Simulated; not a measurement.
Isomer energy: PBE against PBE0 for 8 period-3 main-group species (kcal/mol; each level at its own relaxed geometries; where no basis is named, def2-TZVP; DFT functionals carry a dispersion term only where D3 is named).

| species | quantity | PBE |
|---|---|---|
| C2H8OSi, singlet | C[SiH2]CO (C1) above C[SiH](C)O (Cs) | 46.6 |
| Cl3H5Si3, singlet | Cl[SiH2][SiH2][SiH](Cl)Cl (C1) above [SiH3][SiH2][Si](Cl)(Cl)Cl (Cs) | 3.0 |
| C2H8Al2, singlet | C[CH2][AlH][AlH2] (Cs) above [CH3][AlH][CH2][AlH2] (C1) | 18.1 |
| C2H3FSi2, singlet | FC1=[Si]2C[Si@H]12 (C1) above F[SiH2]C1=[Si]=C1 (Cs) | 42.1 |
| F2H2O2Si2, singlet | O[Si@@H]1O[Si]1(F)F (C1) above O[Si@@]1(F)O[Si@@H]1F (C1) | 0.6 |
| CH6Si3, singlet | C[SiH]1[SiH]=[SiH]1 (Cs) above C1[Si][SiH2][SiH2]1 (C1) | 0.6 |
| C3H2Si, singlet | C#CC#[SiH] (Cs) above C1=C2[SiH]=C12 (Cs) | -1.4 |
| C2H4OSi2, singlet | bonds 1 C–C, 1 C–O, 4 C–Si, 4 H–Si, 1 O–Si (Cs) above bonds 1 C–C, 2 C–H, 2 C–Si, 2 H–Si, 2 O–Si (Cs) | 70.6 |

Task: Predict the sign and size of the difference between PBE and PBE0 for these rows.

Result: Over these rows PBE lies above PBE0 in 2 and below it in 6. Mean signed difference -2.42 kcal/mol (median -1.62), mean absolute 2.52 kcal/mol. Range: -8.5 (C3H2Si, singlet) to +0.3 (Cl3H5Si3, singlet); nearest: F2H2O2Si2, singlet.

| species | quantity | PBE | PBE0 | PBE − PBE0 |
|---|---|---|---|---|
| C3H2Si, singlet | C#CC#[SiH] (Cs) above C1=C2[SiH]=C12 (Cs) | -1.4 | 7.2 | -8.5 |
| C2H3FSi2, singlet | FC1=[Si]2C[Si@H]12 (C1) above F[SiH2]C1=[Si]=C1 (Cs) | 42.1 | 47.9 | -5.9 |
| CH6Si3, singlet | C[SiH]1[SiH]=[SiH]1 (Cs) above C1[Si][SiH2][SiH2]1 (C1) | 0.6 | 2.5 | -1.9 |
| C2H8OSi, singlet | C[SiH2]CO (C1) above C[SiH](C)O (Cs) | 46.6 | 48.4 | -1.7 |
| C2H4OSi2, singlet | bonds 1 C–C, 1 C–O, 4 C–Si, 4 H–Si, 1 O–Si (Cs) above bonds 1 C–C, 2 C–H, 2 C–Si, 2 H–Si, 2 O–Si (Cs) | 70.6 | 72.1 | -1.5 |
| C2H8Al2, singlet | C[CH2][AlH][AlH2] (Cs) above [CH3][AlH][CH2][AlH2] (C1) | 18.1 | 18.4 | -0.3 |
| F2H2O2Si2, singlet | O[Si@@H]1O[Si]1(F)F (C1) above O[Si@@]1(F)O[Si@@H]1F (C1) | 0.6 | 0.6 | +0.1 |
| Cl3H5Si3, singlet | Cl[SiH2][SiH2][SiH](Cl)Cl (C1) above [SiH3][SiH2][Si](Cl)(Cl)Cl (Cs) | 3.0 | 2.6 | +0.3 |

Energies are electronic, between relaxed structures, without zero-point terms. PBE0 is itself an approximate functional, so these are differences between two approximations. How the rows were picked: each rests on the lowest structure that PBE0 found for a species, and only if it has the bonds drawn (isomer and cluster sets apart). 366 such values of this class stand on points that pass the checks (modes over 15 cm⁻¹, clear bonding, no singlet with degenerate open orbitals and, where defined, T1 under 0.022 for singlets or 0.03 for open shells and <S²> within 0.1 of the pure value); species with a large T1 in CCSD(T) are not taken. For 275 of them PBE reaches like points (same bonds, angles within 12°, torsions within 30°, angle sums at three-coordinate atoms within 8°) that pass too; the other 91 are left out, so the spread may be understated. These 8, one a species, are a random draw from those not tabulated elsewhere. Differences are taken before rounding.
